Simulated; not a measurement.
`C#C[SiH2]C(=O)O` + H₂O → `C#C[SiH2]O` + `O=CO`  (formal hydrolysis of the Si–C bond)

Isolated molecules relaxed with PBE0-D4/def2-TZVP; ΔE leaves out vibrations. CCSD(T)/CBS is the MP2 limit (def2-TZVPP, def2-QZVPP) plus CCSD(T) − MP2 in def2-TZVPP, frozen cores. This one scheme is used for every species. DFT in def2-TZVPP. B3LYP here is the variant with VWN-RPA as its local correlation; programs differ in this. HSE06 is defined as in plane-wave codes. Each species was taken in one conformer, which may not be the lowest.

| level | ΔE (kJ/mol) | difference from CCSD(T)/CBS |
| --- | --- | --- |
| LDA (SPW92) | -97.6 | 7.7 |
| PBE-D4 | -94.4 | 10.9 |
| revPBE-D4 | -92.0 | 13.3 |
| r2SCAN-D4 | -107.3 | -2.0 |
| B97M-V | -113.7 | -8.4 |
| PBE0-D4 | -101.9 | 3.4 |
| B3LYP-D4 | -107.0 | -1.7 |
| r2SCANh-D4 | -108.9 | -3.6 |
| r2SCAN0-D4 | -111.4 | -6.1 |
| HSE06-D4 | -101.8 | 3.5 |
| BHLYP-D4 | -116.5 | -11.2 |
| CAM-B3LYP-D4 | -112.4 | -7.1 |
| ωB97X-V | -108.8 | -3.5 |
| ωB97M-V | -108.7 | -3.4 |
| B2PLYP | -113.3 | -8.0 |
| PBE-QIDH | -110.9 | -5.6 |
| PBE | -98.0 | 7.3 |
| revPBE | -98.2 | 7.1 |
| BLYP | -107.6 | -2.3 |
| r2SCAN | -108.4 | -3.1 |
| PBE0 | -105.2 | 0.1 |
| B3LYP | -112.7 | -7.4 |
| r2SCANh | -110.2 | -4.9 |
| BHLYP | -121.6 | -16.3 |
| CAM-B3LYP | -116.0 | -10.7 |
| LC-ωPBE | -109.1 | -3.8 |
| RPA@PBE/def2-TZVPP | -107.8 | -2.5 |
| MP2/def2-SVP | -110.0 | -4.7 |
| CCSD/def2-SVP | -109.2 | -3.9 |
| CCSD(T)/def2-SVP | -105.9 | -0.6 |
| HF/def2-TZVPP | -133.5 | -28.2 |
| MP2/def2-TZVPP | -111.6 | -6.3 |
| SCS-MP2/def2-TZVPP | -115.0 | -9.7 |
| CCSD(T)/def2-TZVPP | -109.1 | -3.8 |
| HF/def2-QZVPP | -133.7 | -28.4 |
| MP2/def2-QZVPP | -109.5 | -4.2 |
| SCS-MP2/def2-QZVPP | -113.0 | -7.7 |
| HF/CBS(def2) | -133.8 | -28.5 |
| MP2/CBS(def2) | -107.8 | -2.5 |
| CCSD/CBS(def2) | -109.4 | -4.1 |
| CCSD(T)/CBS | -105.3 | 0 |

(1) What do rigid-rotor, harmonic-oscillator terms from PBE0-D4/def2-TZVP frequencies (298.15 K, 1 bar) make of the CCSD(T)/CBS value? (Best estimate.)

Largest T1 diagnostic among the species: 0.016.

Answers

(1) The program gave: ΔZPE = +6.1 kJ/mol, ΔH = -102.9 kJ/mol, ΔS = 6 J/(mol·K), ΔG = -104.8 kJ/mol. Modes under 50 cm⁻¹ make the entropy rough.

From r2SCAN to r2SCAN0 (25 % exact exchange), in def2-TZVPP and without D4, ΔE moves by −4.3 kJ/mol. The D4 term adds +5.7 kJ/mol with B3LYP and +3.3 kJ/mol with PBE0; it sums over pairs of atoms, weighted by their polarisabilities, and B3LYP, whose exchange is more repulsive, gets the larger term.

CCSD(T)/CBS has its own doubt, a few kJ/mol and more with outer-core shells, so smaller differences from it don't rank the levels.

Wall-clock times of runs on species here (3 to 10 atoms): revPBE-D4/def2-TZVPP single point (4 runs), 0.2 to 1.9 s each on 2 to 4 threads; PBE0-D4/def2-TZVPP single point (4 runs), 0.2 to 2.9 s each on 2 to 4 threads; B3LYP-D4/def2-TZVPP single point (4 runs), 0.25 to 4.2 s each on 2 to 4 threads; wB97X-V/def2-TZVPP single point (4 runs), 0.5 to 8 s each on 2 to 4 threads; PBE0-D4/def2-TZVP relaxation (4 runs), 0.8 s to 2.9 min each on 2 to 4 threads; CCSD(T)/def2-QZVPP single point (2 runs), 1.4 s to 8 min each on 2 threads. They ran on various AMD EPYC and Arm Neoverse processors (where recorded). Some hosts were shared, so the times are rough. The program was a development build.
